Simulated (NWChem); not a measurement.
System: AlH₃O₂Cl₂; SMILES of its parts O.[Al]([Cl])([Cl])[OH]

Input file for NWChem:

```
start job
memory heap 200 mb stack 900 mb global 1100 mb
geometry units angstroms noautoz
  Al    -0.198751     0.070434     0.146691
  Cl     0.777604     1.911514     0.464907
  Cl     1.061330    -1.604354    -0.212602
  O     -1.735554    -0.203116     0.867692
  H     -1.967980    -0.071103     1.786927
  O     -1.096923     0.095238    -1.588711
  H     -2.013870    -0.078781    -1.307533
  H     -0.811521    -0.645366    -2.144884
end
basis spherical
  Al library 6-31g*
  Cl library 6-31g*
  O library 6-31g*
  H library 6-31g*
end
dft
  xc hfexch
  iterations 150
  mulliken
end
task dft energy
```

NWChem printed, in part:

```
             Northwest Computational Chemistry Package (NWChem) 7.3.0
             --------------------------------------------------------

 C1  symmetry detected

                             Geometry "geometry" -> ""
                             -------------------------

 Output coordinates in angstroms (scale by  1.889725989 to convert to a.u.)

  No.       Tag          Charge          X              Y              Z
 ---- ---------------- ---------- -------------- -------------- --------------
    1 Al                  13.0000    -0.19559372     0.04655769     0.18486896
    2 Cl                  17.0000     0.78908717     1.89228878    -0.07548917
    3 Cl                  17.0000     1.03230925    -1.68720149     0.09462584
    4 O                    8.0000    -1.62976522    -0.01632247     1.13124821
    5 H                    1.0000    -1.75031390     0.33941246     2.01179517
    6 O                    8.0000    -1.29837856    -0.33577668    -1.38249645
    7 H                    1.0000    -2.17207562    -0.42002222    -0.95859598
    8 H                    1.0000    -1.07348097    -1.19433077    -1.77183299

 Effective nuclear repulsion energy (a.u.)     356.8666196074

  xc_inp: hfexch multiplicative factor not found.

                                 NWChem DFT Module
                                 -----------------

 Summary of "ao basis" -> "ao basis" (spherical)
 ------------------------------------------------------------------------------
       Tag                 Description            Shells   Functions and Types
 ---------------- ------------------------------  ------  ---------------------
 Al                          6-31g*                  8       18   4s3p1d
 Cl                          6-31g*                  8       18   4s3p1d
 O                           6-31g*                  6       14   3s2p1d
 H                           6-31g*                  2        2   2s

            General Information
            -------------------
          SCF calculation type: DFT
          Wavefunction type:  closed shell.
          No. of atoms     :     8
          No. of electrons :    66
           Alpha electrons :    33
            Beta electrons :    33
          Charge           :     0
          Spin multiplicity:     1
          Use of symmetry is: off; symmetry adaption is: off
          Maximum number of iterations: 150
          AO basis - number of functions:    88
                     number of shells:    42
          Convergence on energy requested:  1.00D-06
          Convergence on density requested:  1.00D-05
          Convergence on gradient requested:  5.00D-04

              XC Information
              --------------
                     Hartree-Fock (Exact) Exchange  1.000

      Superposition of Atomic Density Guess
      -------------------------------------

 Sum of atomic energies:       -1311.76321822

      Non-variational initial energy
      ------------------------------

 Total energy =   -1312.902242
 1-e energy   =   -2525.206918
 2-e energy   =     855.438057
 HOMO         =      -0.446214
 LUMO         =       0.002535

     ---------------------------------------------
      Total Density - Mulliken Population Analysis
     ---------------------------------------------

    Atom       Charge   Shell Charges
 -----------   ------   -------------------------------------------------------
    1 Al  13    11.70   2.00  2.00  5.97  0.59  0.72  0.06  0.12  0.24
    2 Cl  17    17.46   2.00  2.00  5.98  1.38  3.75  0.55  1.79  0.01
    3 Cl  17    17.48   2.00  2.00  5.98  1.38  3.76  0.56  1.80  0.01
    4 O    8     9.15   2.00  0.93  3.21  0.91  2.09  0.01
    5 H    1     0.44   0.36  0.09
    6 O    8     8.92   2.00  0.90  3.05  0.91  2.04  0.01
    7 H    1     0.42   0.34  0.09
    8 H    1     0.43   0.34  0.09

   convergence    iter        energy       DeltaE   RMS-Dens  Diis-err
 ---------------- ----- ----------------- --------- --------- ---------
 d= 0,ls=0.0,diis     1  -1312.4776462349 -1.67D+03  8.31D-03  7.36D-01
 d= 0,ls=0.0,diis     2  -1312.5478926709 -7.02D-02  2.62D-03  2.04D-01
 d= 0,ls=0.0,diis     3  -1312.5672413468 -1.93D-02  6.89D-04  5.58D-03
 d= 0,ls=0.0,diis     4  -1312.5680250882 -7.84D-04  2.16D-04  2.94D-04
 d= 0,ls=0.0,diis     5  -1312.5680767629 -5.17D-05  4.52D-05  1.82D-05
  Resetting Diis
 d= 0,ls=0.0,diis     6  -1312.5680800534 -3.29D-06  1.61D-05  1.63D-06
 d= 0,ls=0.0,diis     7  -1312.5680804041 -3.51D-07  5.08D-06  1.92D-07

         Total DFT energy =    -1312.568080404079
      One electron energy =    -2529.342296362152
           Coulomb energy =      950.972402434256
    Exchange-Corr. energy =      -91.064806083596
 Nuclear repulsion energy =      356.866619607413

 Numeric. integr. density =        0.000000000000

                       DFT Final Molecular Orbital Analysis
                       ------------------------------------

 Vector   31  Occ=2.000000D+00  E=-4.578113D-01
              MO Center=  7.7D-01, -4.0D-01,  8.0D-02, r^2= 4.2D+00
   Bfn.  Coefficient  Atom+Function         Bfn.  Coefficient  Atom+Function
  ----- ------------  ---------------      ----- ------------  ---------------
    45      0.522928  3 Cl pz                27      0.350754  2 Cl pz
    49      0.306123  3 Cl pz                41     -0.203694  3 Cl pz
    31      0.197961  2 Cl pz                25     -0.167935  2 Cl px
    57     -0.151435  4 O  px                43     -0.140252  3 Cl px
    23     -0.136364  2 Cl pz                61     -0.121721  4 O  px

 Vector   32  Occ=2.000000D+00  E=-4.473605D-01
              MO Center=  8.1D-01,  7.4D-01, -1.9D-02, r^2= 4.0D+00
   Bfn.  Coefficient  Atom+Function         Bfn.  Coefficient  Atom+Function
  ----- ------------  ---------------      ----- ------------  ---------------
    27      0.565628  2 Cl pz                45     -0.374174  3 Cl pz
    31      0.335282  2 Cl pz                49     -0.232855  3 Cl pz
    23     -0.220236  2 Cl pz                41      0.146099  3 Cl pz
    25      0.121189  2 Cl px                43     -0.089005  3 Cl px
    44     -0.076076  3 Cl py                29      0.072472  2 Cl px

 Vector   33  Occ=2.000000D+00  E=-4.357603D-01
              MO Center=  7.8D-01,  3.4D-01,  4.3D-02, r^2= 4.5D+00
   Bfn.  Coefficient  Atom+Function         Bfn.  Coefficient  Atom+Function
  ----- ------------  ---------------      ----- ------------  ---------------
    25      0.424590  2 Cl px                44     -0.318923  3 Cl py
    43     -0.311451  3 Cl px                26     -0.309732  2 Cl py
    29      0.252331  2 Cl px                47     -0.189945  3 Cl px
    48     -0.186384  3 Cl py                30     -0.179706  2 Cl py
    21     -0.164573  2 Cl px                45      0.130694  3 Cl pz

 Vector   34  Occ=0.000000D+00  E= 1.151235D-01
              MO Center= -6.2D-01, -2.7D-01,  3.4D-02, r^2= 6.6D+00
   Bfn.  Coefficient  Atom+Function         Bfn.  Coefficient  Atom+Function
  ----- ------------  ---------------      ----- ------------  ---------------
    10      1.580017  1 Al s                 76     -0.692928  6 O  s
    46     -0.441174  3 Cl s                 60     -0.439883  4 O  s
    88      0.423027  8 H  s                 28     -0.405943  2 Cl s
    86      0.302982  7 H  s                 30      0.249553  2 Cl py
    48     -0.232621  3 Cl py                 6     -0.189253  1 Al s

 Vector   35  Occ=0.000000D+00  E= 1.333945D-01
              MO Center= -2.2D-01, -7.7D-02,  3.3D-01, r^2= 7.2D+00
   Bfn.  Coefficient  Atom+Function         Bfn.  Coefficient  Atom+Function
  ----- ------------  ---------------      ----- ------------  ---------------
    13      1.043381  1 Al pz                76      0.610853  6 O  s
    11      0.416378  1 Al px                12      0.386287  1 Al py
    28     -0.275744  2 Cl s                 31     -0.270822  2 Cl pz
    88     -0.267965  8 H  s                 49     -0.245559  3 Cl pz
    10      0.209645  1 Al s                 63     -0.146387  4 O  pz

 Vector   36  Occ=0.000000D+00  E= 1.762999D-01
              MO Center= -8.3D-02,  1.7D-01,  4.7D-02, r^2= 8.2D+00
   Bfn.  Coefficient  Atom+Function         Bfn.  Coefficient  Atom+Function
  ----- ------------  ---------------      ----- ------------  ---------------
    11      1.442674  1 Al px                46     -0.754074  3 Cl s
    10      0.592376  1 Al s                 13     -0.495876  1 Al pz
    60      0.491100  4 O  s                 12     -0.401565  1 Al py
    28     -0.366290  2 Cl s                 48     -0.329208  3 Cl py
    30      0.291506  2 Cl py                29     -0.190389  2 Cl px

     ---------------------------------------------
      Total Density - Mulliken Population Analysis
     ---------------------------------------------

    Atom       Charge   Shell Charges
 -----------   ------   -------------------------------------------------------
    1 Al  13    11.90   2.00  2.00  5.98  0.54  0.96 -0.05  0.12  0.35
    2 Cl  17    17.37   2.00  2.00  5.98  1.34  3.61  0.60  1.83  0.01
    3 Cl  17    17.41   2.00  2.00  5.98  1.34  3.61  0.61  1.86  0.01
    4 O    8     8.98   2.00  0.87  2.91  0.99  2.19  0.01
    5 H    1     0.52   0.45  0.07
    6 O    8     8.91   2.00  0.88  2.94  0.99  2.07  0.03
    7 H    1     0.44   0.42  0.03
    8 H    1     0.47   0.43  0.04

     -------------------------------------------
      Total Density - Lowdin Population Analysis
     -------------------------------------------

    Atom       Charge   Shell Charges
 -----------   ------   -------------------------------------------------------
    1 Al  13    12.65   2.00  1.97  5.90  0.41  1.06  0.19  0.49  0.64
    2 Cl  17    17.20   2.00  2.00  5.92  1.13  3.35  0.66  2.14  0.01
    3 Cl  17    17.23   2.00  1.99  5.92  1.13  3.36  0.66  2.16  0.01
    4 O    8     8.62   1.99  0.84  2.79  0.71  2.26  0.02
    5 H    1     0.65   0.43  0.22
    6 O    8     8.45   1.99  0.85  2.81  0.70  2.07  0.03
    7 H    1     0.60   0.41  0.19
    8 H    1     0.61   0.42  0.19

     Multipole analysis of the density
     ---------------------------------

     L   x y z        total         alpha         beta         nuclear
     -   - - -        -----         -----         ----         -------
     0   0 0 0     -0.000000    -33.000000    -33.000000     66.000000

     1   1 0 0     -1.651055     -0.825528     -0.825528     -0.000000
     1   0 1 0     -0.586498     -0.293249     -0.293249     -0.000000
     1   0 0 1     -0.452240     -0.226120     -0.226120      0.000000

     2   2 0 0    -35.812574   -148.014518   -148.014518    260.216461
     2   1 1 0      1.847426     -0.785803     -0.785803      3.419032
     2   1 0 1      2.206115      0.654045      0.654045      0.898024
     2   0 2 0    -41.749833   -220.704927   -220.704927    399.660021
     2   0 1 1      4.741524     -0.730647     -0.730647      6.202818
     2   0 0 2    -31.126980    -76.855738    -76.855738    122.584496
```

Level: Hartree-Fock/6-31G* (spherical d). Geometry: optimised at PBE0/def2-SVP.
